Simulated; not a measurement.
Reactions of `CC(C)[NH][Al]([F])[F]`.

Computed with an electronic-structure code on PBE0-D4/def2-TZVP structures; ΔE is electronic, products minus reactants. CCSD(T)/CBS is the MP2 limit (def2-TZVPP, def2-QZVPP) plus CCSD(T) − MP2 in def2-TZVPP, frozen cores. This one scheme is used for every species. For Ga outer-core shells are correlated without core-valence functions, which leaves a few kJ/mol of doubt a bond. Scalar relativity is left out up to krypton. Each species was taken in one conformer, which may not be the lowest.

**Question.** Order these by ΔE at CCSD(T)/CBS, lowest first. (An estimate is asked.)
A. `CC(C)[NH][Al]([F])[F]` + `[OH][GaH][F]` → `CC(C)[O][GaH][F]` + `[NH2][Al]([F])[F]`
B. `CC(C)[NH][Al]([F])[F]` + `[SiH3][O][ZnH]` → `[F][Al]([F])[Zn][O][SiH3]` + `CC(C)N`
C. `CC(C)[NH][Al]([F])[F]` + HCl → `[F][Al]([F])[Cl]` + `CC(C)N`

**Answer.** C (-63.4 kJ/mol), A (-2.7 kJ/mol), B (+37.4 kJ/mol).

Largest T1 diagnostic: 0.016, for `[SiH3][O][ZnH]`.

Wall times of runs on species here: PBE0-D4/def2-TZVP vibrational analysis (7 runs), 1.5 s to 1.7 min each. They ran on 2 to 4 threads of various AMD EPYC and Arm Neoverse processors (where recorded), plus one NVIDIA H100 GPU for one of the runs. Some shared hosts and GPUs; development build.
